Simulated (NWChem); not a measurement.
```csv
,SMILES,formula,geometry optimised at
A,F[SiH],"SiHF, singlet",PBE0/def2-SVP
B,[F][La]([F])[F],LaF3,PBE0/def2-SVP
C,[CH]F,"CHF, singlet",PBE0/def2-SVP
D,[Rb][I],RbI,PBE0/def2-SVP
```

Question: Rank by lowest singlet excitation energy, lowest first, as NWChem gives it at CAM-B3LYP/def2-SVPD, TDA; def2 core potentials past Kr.

Answer: C (2.37 eV), A (3.07 eV), D (3.35 eV), B (6.64 eV)
